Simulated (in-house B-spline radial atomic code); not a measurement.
Orbital energies and mean radii along the 98-electron series, configuration [Rn] 5f12. The effective charge is n√(-2ε), a non-relativistic measure. Computed with an all-electron radial atomic-structure program (B-spline basis): Dirac-Hartree-Fock, average of the configuration, finite nuclei.

For ions that NIST doesn't list, the configuration is carried over from the isoelectronic series.

```
  ion    Z  energy of 5f5/2 (Eh)  mean radius of 5f5/2 (bohr)  energy of 6s1/2 (Eh)  mean radius of 6s1/2 (bohr)  energy of 5f7/2 (Eh)  mean radius of 5f7/2 (bohr)  effective charge of 5f5/2
 Fm2+  100               -1.0299                       1.0709               -3.1553                       1.2764               -0.9506                       1.1113                     7.1759
 Md3+  101               -1.6639                       1.0051               -3.8076                       1.2358               -1.5754                       1.0361                     9.1211
 No4+  102               -2.3704                      0.95209               -4.5232                       1.1961               -2.2712                      0.97801                     10.887
 Lr5+  103               -3.1411                      0.90749               -5.2943                       1.1581               -3.0303                      0.93018                     12.532
 Rf6+  104               -3.9711                      0.86891               -6.1172                       1.1219               -3.8478                      0.88935                     14.091
 Db7+  105               -4.8571                      0.83491               -6.9895                       1.0876               -4.7204                      0.85368                     15.584
 Sg8+  106               -5.7966                       0.8045               -7.9096                       1.0552               -5.6456                      0.82198                     17.024
 Bh9+  107               -6.7877                      0.77702               -8.8766                       1.0246               -6.6216                      0.79345                     18.422
Hs10+  108               -7.8288                      0.75196                 -9.89                      0.99559               -7.6468                      0.76755                     19.785
Mt11+  109               -8.9189                      0.72895               -10.949                      0.96811                 -8.72                      0.74382                     21.117
Ds12+  110               -10.057                      0.70769               -12.054                      0.94202               -9.8402                      0.72196                     22.424
Rg13+  111               -11.242                      0.68796               -13.206                      0.91718               -11.006                      0.70171                     23.708
Cn14+  112                     ?                            ?                     ?                            ?                     ?                            ?                          ?
Fl16+  114               -15.072                      0.63615               -16.938                      0.84942               -14.775                      0.64871                     27.452
Mc17+  115                     ?                            ?                     ?                            ?                     ?                            ?                          ?
Lv18+  116               -17.849                      0.60652               -19.663                      0.80901               -17.506                       0.6185                     29.874
Ts19+  117                     ?                            ?                     ?                            ?                     ?                            ?                          ?
Og20+  118               -20.802                      0.57997               -22.583                      0.77179               -20.408                      0.59149                      32.25
```

**Question.** Fill in the row of Cn14+.

**Answer.** energy of 5f5/2 (Eh): -12.473; mean radius of 5f5/2 (bohr): 0.66955; energy of 6s1/2 (Eh): -14.403; mean radius of 6s1/2 (bohr): 0.89353; energy of 5f7/2 (Eh): -12.218; mean radius of 5f7/2 (bohr): 0.68285; effective charge of 5f5/2: 24.973.

**Question.** Fill in the row of Mc17+.

**Answer.** energy of 5f5/2 (Eh): -16.438; mean radius of 5f5/2 (bohr): 0.62091; energy of 6s1/2 (Eh): -18.277; mean radius of 6s1/2 (bohr): 0.82877; energy of 5f7/2 (Eh): -16.119; mean radius of 5f7/2 (bohr): 0.63316; effective charge of 5f5/2: 28.669.

**Question.** Fill in the row of Ts19+.

**Answer.** energy of 5f5/2 (Eh): -19.304; mean radius of 5f5/2 (bohr): 0.59289; energy of 6s1/2 (Eh): -21.099; mean radius of 6s1/2 (bohr): 0.79003; energy of 5f7/2 (Eh): -18.936; mean radius of 5f7/2 (bohr): 0.60463; effective charge of 5f5/2: 31.067.

**Question.** How does the screening of 5f5/2 change?

**Answer.** Z less the effective charge goes from 92.82 at Z = 100 to 85.75 at Z = 118.

Time and hardware: 18 timed runs behind this took 1 to 2.3 s of wall time each (median 1.7 s), on one thread (processor not recorded).
